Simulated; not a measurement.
Be, configuration [He] 2p2 (not the ground configuration).

Calculated with a radial shooting solver on a logarithmic mesh with Libxc functionals: scalar-relativistic Kohn-Sham, PBE, spin-polarised, spherical densities, finite nucleus; open shells are filled with parallel spins first; Fermi nuclear charge, rms radius 2.519 fm.

Energy parts (eV):
total: -391.974
kinetic: 390.543
electron-nucleus: -898.763
Hartree: 189.497
exchange-correlation: -73.252

Orbitals (lengths in bohr, moments of r in powers of bohr; <r^-3> diverges for s and p1/2; r(max) is where P^2 peaks):
| orbital | occ. | eigenvalue (eV) | <r^4> | <r^-3> | r(max) | <r^2> |
|---|---|---|---|---|---|---|
| 1s up | 1 | -108.2942 | 0.1580 | - | 0.2657 | 0.2414 |
| 1s down | 1 | -107.8409 | 0.1542 | - | 0.2652 | 0.2391 |
| 2s up | 0 | -7.1568 | 102.9 | - | 1.999 | 7.450 |
| 2p up | 2 | -3.4056 | 238.0 | 0.3349 | 2.159 | 10.44 |

The highest occupied level is 2p up at -3.406 eV. The configuration is held as typed, so some empty levels lie below it. Spin moment in Bohr magnetons: 2.

Time and hardware: the run behind this took 0.08 s (wall time) on one thread (processor not recorded).
